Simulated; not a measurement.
Born–Oppenheimer molecular dynamics of F3H5OSi2 (11 atoms, charge 0, multiplicity 1). It starts at the highest image of a converged band. Of that band: Neighbouring images differ by up to 1.8 eV, so the band resolves the path poorly. A vibrational analysis at the climbing image gives one clearly imaginary mode, 685i cm⁻¹: a first-order saddle point.

All numbers below come from RKS B3LYP/def2-SVP.

* ensemble: NVE (velocity Verlet)
* time step: 0.5 fs
* steps asked: 200
* starting velocities drawn for: 300 K
* seed: 5229

Frames 5 fs apart, positions in Å, forces in eV/Å.

Velocities at 30 fs (Å/ps):

```
Si 1.97 -1.71 -3.65
O -1.83 4.86 -0.64
H 6.23 -18.84 4.55
F -2.96 -0.98 1.82
F 0.84 -0.81 2.16
F 0.56 1.49 0.61
Si -0.60 1.19 1.44
H -4.62 -35.96 -14.19
H 7.67 10.75 -0.76
H 1.97 -9.97 -14.98
H 9.10 -3.02 10.69
```

```xyz
11
Properties=species:S:1:pos:R:3:forces:R:3 time_fs=30 energy_less_start_eV=0.134 T=187
Si -0.034 -0.136 0.012 1.44 -0.81 -2.67
O -0.001 -0.248 1.765 -3.35 5.20 0.63
H -0.471 0.399 2.369 0.51 -0.74 -0.57
F 1.206 0.644 -0.729 -0.32 -0.06 0.23
F -0.995 1.184 0.120 -0.06 0.18 0.71
F -1.098 -0.975 -0.882 -0.10 -0.22 0.02
Si 1.445 -2.161 0.511 0.00 0.18 0.17
H 1.144 -3.593 0.334 -0.25 -0.35 -0.45
H 2.911 -2.137 0.773 0.28 0.28 -0.50
H 1.150 -2.129 1.994 -0.04 -0.41 0.63
H 0.433 -0.983 2.123 1.90 -3.25 1.80
11
Properties=species:S:1:pos:R:3:forces:R:3 time_fs=35 energy_less_start_eV=0.006 T=296
Si -0.020 -0.147 -0.015 0.18 -0.19 -0.29
O -0.017 -0.212 1.770 1.15 -1.84 2.09
H -0.470 0.343 2.414 -0.40 0.57 0.05
F 1.191 0.639 -0.720 0.58 0.28 -0.39
F -0.991 1.180 0.135 0.05 0.00 0.27
F -1.096 -0.970 -0.879 -0.29 -0.56 -0.38
Si 1.442 -2.158 0.517 0.05 -1.26 -0.35
H 1.119 -3.703 0.232 0.26 1.47 0.07
H 2.951 -2.058 0.711 -0.41 0.06 -0.35
H 1.142 -2.212 2.031 -0.15 0.05 0.60
H 0.539 -1.110 2.214 -1.02 1.43 -1.32
11
Properties=species:S:1:pos:R:3:forces:R:3 time_fs=40 energy_less_start_eV=-0.262 T=524
Si -0.003 -0.160 -0.045 -0.62 -0.26 0.92
O -0.025 -0.193 1.804 -0.69 1.19 0.04
H -0.519 0.368 2.434 0.11 -0.13 -0.13
F 1.183 0.638 -0.715 1.32 0.81 -0.92
F -0.986 1.177 0.153 0.28 -0.37 0.13
F -1.098 -0.972 -0.881 -0.53 -0.66 -0.65
Si 1.440 -2.163 0.522 -0.35 0.64 1.35
H 1.139 -3.536 0.129 -0.15 -0.53 -0.35
H 2.919 -1.961 0.566 0.00 0.01 -0.12
H 1.115 -2.294 2.163 0.37 0.08 -1.36
H 0.460 -0.990 2.097 0.25 -0.79 1.09
11
Properties=species:S:1:pos:R:3:forces:R:3 time_fs=45 energy_less_start_eV=-0.433 T=671
Si 0.008 -0.176 -0.068 -0.79 -0.12 1.58
O -0.038 -0.160 1.840 0.61 -1.21 0.90
H -0.578 0.399 2.444 0.29 -0.37 -0.28
F 1.191 0.647 -0.722 1.22 0.75 -0.97
F -0.978 1.169 0.173 0.38 -0.56 -0.11
F -1.106 -0.981 -0.892 -0.46 -0.51 -0.68
Si 1.434 -2.164 0.536 -0.43 1.02 -0.32
H 1.130 -3.464 -0.055 -0.14 -0.53 -0.21
H 2.881 -1.862 0.393 0.16 -0.07 0.14
H 1.160 -2.356 2.039 0.18 -0.03 -0.10
H 0.422 -1.034 2.176 -1.03 1.64 0.04
11
Properties=species:S:1:pos:R:3:forces:R:3 time_fs=50 energy_less_start_eV=-0.470 T=702
Si 0.014 -0.192 -0.079 -0.20 0.07 0.75
O -0.049 -0.135 1.884 -0.08 0.53 -0.04
H -0.614 0.399 2.445 -0.49 0.58 0.22
F 1.213 0.665 -0.740 0.27 0.10 -0.49
F -0.965 1.154 0.192 0.43 -0.69 -0.14
F -1.120 -0.997 -0.910 -0.09 -0.13 -0.42
Si 1.425 -2.157 0.545 -0.11 -0.21 -3.36
H 1.093 -3.494 -0.272 0.28 1.25 0.86
H 2.865 -1.781 0.251 -0.31 -0.22 0.31
H 1.245 -2.441 1.929 -0.07 -0.38 1.61
H 0.271 -0.908 2.337 0.37 -0.90 0.69
11
Properties=species:S:1:pos:R:3:forces:R:3 time_fs=55 energy_less_start_eV=-0.433 T=673
Si 0.018 -0.208 -0.083 0.32 0.25 0.21
O -0.060 -0.105 1.933 -0.70 -1.28 4.03
H -0.709 0.485 2.425 0.85 -0.47 -1.06
F 1.239 0.684 -0.765 -0.68 -0.65 0.01
F -0.947 1.130 0.209 0.29 -0.55 -0.19
F -1.135 -1.014 -0.934 0.43 0.24 -0.07
Si 1.415 -2.150 0.532 -0.30 0.68 0.52
H 1.107 -3.296 -0.321 -0.22 -0.58 -0.12
H 2.800 -1.747 0.181 0.25 -0.04 0.30
H 1.323 -2.583 2.077 0.07 0.40 -1.34
H 0.143 -0.881 2.618 -0.32 2.00 -2.28
11
Properties=species:S:1:pos:R:3:forces:R:3 time_fs=60 energy_less_start_eV=-0.521 T=749
Si 0.024 -0.222 -0.086 0.71 0.09 -0.51
O -0.080 -0.081 2.018 0.01 2.72 -3.08
H -0.725 0.564 2.272 -0.83 0.89 0.44
F 1.257 0.695 -0.789 -1.22 -1.08 0.32
F -0.925 1.100 0.224 0.02 -0.22 -0.06
F -1.145 -1.029 -0.959 0.87 0.55 0.26
Si 1.403 -2.137 0.520 0.03 0.76 0.18
H 1.073 -3.213 -0.396 -0.26 -0.75 -0.31
H 2.784 -1.725 0.179 0.28 0.03 0.15
H 1.409 -2.648 1.981 -0.22 0.36 -0.69
H 0.037 -0.713 2.643 0.61 -3.34 3.28
11
Properties=species:S:1:pos:R:3:forces:R:3 time_fs=65 energy_less_start_eV=-0.275 T=539
Si 0.036 -0.235 -0.092 0.69 -0.20 -0.80
O -0.102 -0.042 2.096 -0.49 -1.14 2.32
H -0.787 0.698 2.154 0.99 -1.45 0.56
F 1.259 0.692 -0.810 -1.31 -1.18 0.37
F -0.903 1.067 0.237 -0.32 0.27 0.05
F -1.143 -1.036 -0.980 1.14 0.71 0.45
Si 1.391 -2.118 0.507 0.20 0.05 -3.55
H 0.990 -3.277 -0.516 0.40 0.99 1.00
H 2.818 -1.701 0.214 -0.34 -0.12 0.03
H 1.447 -2.661 1.794 -0.35 -0.63 2.03
H -0.045 -0.757 2.884 -0.60 2.70 -2.46
11
Properties=species:S:1:pos:R:3:forces:R:3 time_fs=70 energy_less_start_eV=-0.593 T=811
Si 0.054 -0.250 -0.105 0.07 0.06 -0.98
O -0.124 -0.009 2.186 1.95 0.91 -3.06
H -0.763 0.666 2.169 -1.52 1.68 0.11
F 1.246 0.675 -0.827 -0.88 -0.95 0.12
F -0.885 1.037 0.252 -0.33 0.29 0.13
F -1.127 -1.035 -0.997 1.11 0.58 0.36
Si 1.381 -2.099 0.471 0.37 -0.35 1.30
H 0.980 -3.164 -0.451 -0.04 -0.39 -0.36
H 2.796 -1.700 0.255 0.09 0.01 -0.12
H 1.402 -2.749 1.914 -0.37 0.74 -1.03
H -0.228 -0.519 2.920 -0.44 -2.57 3.54
11
Properties=species:S:1:pos:R:3:forces:R:3 time_fs=75 energy_less_start_eV=-0.686 T=891
Si 0.072 -0.264 -0.126 -0.72 0.28 -0.41
O -0.139 0.027 2.268 -2.50 0.03 3.39
H -0.847 0.752 2.227 1.48 -1.18 -0.21
F 1.222 0.646 -0.842 -0.07 -0.32 -0.43
F -0.871 1.011 0.268 -0.28 0.25 0.13
F -1.098 -1.027 -1.008 0.70 0.26 -0.01
Si 1.374 -2.083 0.443 0.21 -0.29 1.77
H 0.965 -3.135 -0.461 -0.09 -0.62 -0.67
H 2.788 -1.699 0.270 0.25 0.03 -0.13
H 1.273 -2.698 1.868 -0.13 0.55 -0.80
H -0.424 -0.448 3.159 1.15 1.01 -2.64
11
Properties=species:S:1:pos:R:3:forces:R:3 time_fs=80 energy_less_start_eV=-0.776 T=965
Si 0.084 -0.276 -0.150 -1.10 0.36 0.29
O -0.170 0.063 2.377 1.14 -0.69 -0.04
H -0.775 0.767 2.218 -0.85 1.21 -0.41
F 1.197 0.614 -0.863 0.85 0.50 -1.07
F -0.860 0.987 0.286 -0.16 0.14 0.29
F -1.060 -1.015 -1.021 -0.09 -0.20 -0.60
Si 1.369 -2.068 0.427 0.44 -0.81 -2.21
H 0.940 -3.217 -0.595 0.54 1.08 0.85
H 2.822 -1.696 0.257 -0.33 -0.16 0.07
H 1.101 -2.550 1.709 -0.28 -0.74 1.93
H -0.486 -0.344 3.173 -0.15 -0.69 0.89
11
Properties=species:S:1:pos:R:3:forces:R:3 time_fs=85 energy_less_start_eV=-0.816 T=999
Si 0.087 -0.285 -0.172 -0.71 0.62 1.08
O -0.197 0.098 2.488 -0.21 0.32 0.07
H -0.751 0.865 2.179 0.41 -1.15 0.87
F 1.182 0.587 -0.897 1.25 0.99 -1.40
F -0.851 0.966 0.308 -0.12 0.14 0.36
F -1.024 -1.006 -1.041 -0.97 -0.69 -1.24
Si 1.367 -2.061 0.399 -0.34 -0.69 2.02
H 1.019 -3.102 -0.578 -0.05 -0.32 -0.26
H 2.802 -1.725 0.259 0.14 0.00 0.23
H 0.900 -2.511 1.829 0.67 0.11 -1.06
H -0.543 -0.340 3.294 -0.07 0.67 -0.67
```

Of the whole run (100 fs, mean temperature of the second half 867 K): The conserved energy stayed within 0.44 meV per atom of its start (net change 0.11 meV per atom), so the integration is sound. The kinetic energy rose, since the run started high on the potential surface and went downhill. It ends in pieces (F3H3Si2 + H2O), so much of that is their flight and rotation, not heat. A run of 0.1 ps of so small a system gives no equilibrium averages. The orbitals stay closed-shell, which can raise the energy where a bond breaks towards radicals; this wasn't checked here.

Time of the run: 5.9 min on 4 threads of Arm Neoverse V1, with other jobs on the host, peak memory 0.28 GiB.
